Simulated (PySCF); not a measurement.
Al(H)2(NHtBu), C4H12AlN, SMILES CC(C)(C)[NH][AlH2] at its GFN2-xTB optimised geometry (Å):

```
18

Al     0.8571     1.4158     0.0000
H      2.4016     1.4158     0.0000
H      0.1409     2.7844     0.0000
N     -0.0649    -0.1070    -0.0025
C     -0.4480    -0.7523    -1.2586
C     -1.9747    -0.8348    -1.3706
C      0.1111     0.1190    -2.3770
C      0.1535    -2.1601    -1.3388
H     -0.4088    -0.6568     0.7784
H     -2.4016     0.1627    -1.2963
H     -2.2660    -1.2752    -2.3212
H     -2.3813    -1.4458    -0.5670
H     -0.1273    -0.2766    -3.3611
H      1.1962     0.1893    -2.2710
H     -0.2998     1.1277    -2.2866
H     -0.0914    -2.6276    -2.2897
H      1.2351    -2.1029    -1.2403
H     -0.2345    -2.7844    -0.5363
```

Method: CAM-B3LYP/def2-SVP (PySCF). Cells within 0.4 Å of a nucleus heavier than hydrogen are left out (blank, or x).

Map of the log10 of the electron density (e/bohr³), floored at −4 on the plane z = 0.0 Å:

```
|0000000000000000000000000000000|
|0000000000000011110000000000000|
|0000000000001122221100000000000|
|0000000000012234433210000000000|
|0000000000013445554321100000000|
|0000000000123566665432211000000|
|0000000000134578876543322100000|
|0000000000134678876554443210000|
|0000000000134577876666554321000|
|0000000000134567788667765432000|
|00000000012345668xx878876532000|
|00000001112345668xx978986532100|
|0000001122345667799777776432000|
|0000012223356788877666665421000|
|0000012333456899987655544321000|
|00001233444578xx987554432210000|
|00001234444578xx986543221100000|
|0000234555556788876532210000000|
|0001235566555677765432100000000|
|0001245666544555554322100000000|
|0001235666544455444332100000000|
|0000234555444555544332100000000|
|0000123444334566554332100000000|
|0000012222234666654321000000000|
|0000000111234566543221000000000|
|0000000000124555432210000000000|
|0000000000023344332100000000000|
|0000000000011222211000000000000|
|0000000000000111100000000000000|
|0000000000000000000000000000000|
|0000000000000000000000000000000|
```
Scale: ten equal steps from -4.00 (start of '0') to -0.162 (end of '9'), in the order '0123456789'; x runs from -5.00 to 5.00, y from -5.00 (bottom) to 5.00 (top).
